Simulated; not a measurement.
**Which method gave which barrier?**

Saddle point of CH$_{7}$NSSi, closed shell (CH₇NSSi ([CH3][SiH]([NH2])[SH]) → CH₅NSi ([CH3][SiH][NH]) + H₂S; bonds formed: S2–H4; bonds broken: Si1–S2, N3–H4), PBE0-D4/def2-TZVP structure:

```csv
atom,x (Å),y (Å),z (Å)
Si1,0.6762,0.2784,0.2793
S2,0.2562,-0.8897,-1.9783
N3,0.3895,1.7031,-0.4376
H4,0.1123,0.5240,-1.7834
H5,2.0091,-0.2890,0.6437
C6,-0.6759,-0.5245,1.2591
H7,-1.0419,-1.1314,-1.7314
H8,1.1290,2.3472,-0.6792
H9,-0.5822,-1.6121,1.2730
H10,-0.6194,-0.1647,2.2915
H11,-1.6530,-0.2413,0.8633
```

Computed with an electronic-structure code (basis: def2-TZVPP, with def2-QZVPP for the basis limit); correlated methods freeze the cores. B3LYP uses VWN-RPA correlation. Extrapolation: Hartree–Fock as exp(−7.88 √X), correlation as X^−2.97. Four methods, as single points on the PBE0-D4 structures, gave these electronic barriers from the start structure: 59.77, 65.36, 72.51, 81.57 kcal/mol.

(1) The methods were, in alphabetical order, B3LYP-D4, BHLYP-D4, BLYP-D4, HF. Which gave which? (A judgement: the text doesn't fix the answer.)

The T1 diagnostic stays at or below 0.016.

Results:

(1) Computed: BLYP-D4 59.77; B3LYP-D4 65.36; BHLYP-D4 72.51; HF 81.57 kcal/mol. For comparison, CCSD(T) at an estimated basis limit (MP2 extrapolated from triple and quadruple zeta, plus CCSD(T) − MP2 in triple zeta) gives 68.14 kcal/mol.

Labels in which every atom is bracketed show which atoms are joined, not bond orders.

For scale, one of the runs: CCSD(T)/def2-TZVPP, 244 basis functions, launched by `dft run in.yaml --threads 4 --pin off --events-out ev --progress --plain --max-ram 9574MiB`. Time: 70 s of wall clock on 4 CPU threads of an Arm Neoverse V2; the host was shared. Peak host memory: 4.6 GiB.
